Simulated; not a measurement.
`C=[CH][Ga]([Cl])[Cl]` + `O=C/C=C\O` → `[Cl][Ga-]1([Cl])[O]C=CC=[O+]1` + `C=C` at 400 K and 1 bar (ligand exchange at a Ga–C bond).

Program: an electronic-structure code. Geometries: PBE0-D4/def2-TZVP. ΔE: electronic, gas phase. CCSD(T)/CBS is the MP2 limit (def2-TZVPP, def2-QZVPP) plus CCSD(T) − MP2 in def2-TZVPP, frozen cores. This one scheme is used for every species. For Ga outer-core shells are correlated without core-valence functions, which leaves a few kJ/mol of doubt a bond. Scalar relativity is left out up to krypton. Each species was taken in one conformer, which may not be the lowest.

```json
{"species": "`C=[CH][Ga]([Cl])[Cl]`", "CCSD(T)/CBS energy (Eh)": "-2921.50169", "H − E (kJ/mol)": "149.6", "S (J/(mol·K))": "399.1"}
{"species": "`O=C/C=C\\O`", "CCSD(T)/CBS energy (Eh)": "-266.88308", "H − E (kJ/mol)": "200.8", "S (J/(mol·K))": "313.0"}
{"species": "`[Cl][Ga-]1([Cl])[O]C=CC=[O+]1`", "CCSD(T)/CBS energy (Eh)": "-3109.96110", "H − E (kJ/mol)": "201.8", "S (J/(mol·K))": "445.4"}
{"species": "`C=C`", "CCSD(T)/CBS energy (Eh)": "-78.48111", "H − E (kJ/mol)": "149.4", "S (J/(mol·K))": "232.7"}
```

H − E and S are ideal-gas, rigid-rotor, harmonic terms from PBE0-D4/def2-TZVP, for one conformer and one mirror image of each species. 1 Eh = 2625.50 kJ/mol, R = 8.31446 J/(mol·K).

Q: By hand: ΔE, ΔH, ΔS and ΔG.

A: ΔE = (-3109.96110) + (-78.48111) − (-2921.50169) − (-266.88308) = -0.05744 Eh = -150.8 kJ/mol. Δ(H − E) = 201.8 + 149.4 − 149.6 − 200.8 = 0.8, so ΔH = -150.0 kJ/mol. ΔS = 445.4 + 232.7 − 399.1 − 313.0 = -34.0 J/(mol·K). ΔG = -150.0 − 400 × (-34.0)/1000 = -136.4 kJ/mol.

Q: By hand: the equilibrium constant, and the temperature at which ΔG would vanish if ΔH and ΔS stayed fixed.

A: log₁₀ K = −ΔG/(RT ln 10) = 17.8. ΔG = 0 at ΔH/ΔS = 4412 K, far beyond where these terms or the molecules hold.

ΔH outweighs TΔS. A doubt of 5 kJ/mol in ΔE shifts log₁₀ K by 0.7 here. Other conformers and mirror images would add mixing entropy, several J/(mol·K) or more a flexible species. Modes under 60 cm⁻¹, often nearly free rotors, make the harmonic entropy too high. These are equilibria of isolated gas molecules and say nothing of rates. Largest T1 diagnostic: 0.018 (customary marks: 0.02 for closed shells, 0.045 for open ones).

Wall-clock times of runs on species here (6 to 11 atoms): PBE0-D4/def2-TZVPP single point (4 runs), 0.5 to 3.9 s each on 2 to 4 threads, plus one NVIDIA H100 GPU for one of the runs; MP2/def2-QZVPP single point (3 runs), 12 to 18 s each on 2 to 4 threads, plus one NVIDIA H100 GPU for one of the runs; PBE0-D4/def2-TZVP relaxation (4 runs), 2.9 to 31 s each on 2 to 4 threads, plus one NVIDIA H100 GPU for one of the runs; PBE0-D4/def2-TZVP vibrational analysis (4 runs), 12 s to 3 min each on 2 to 4 threads, plus one NVIDIA H100 GPU for one of the runs. They ran on AMD EPYC 7R13 or Arm Neoverse V2 (where recorded). Some hosts and some GPUs were shared, and the program was a development build.
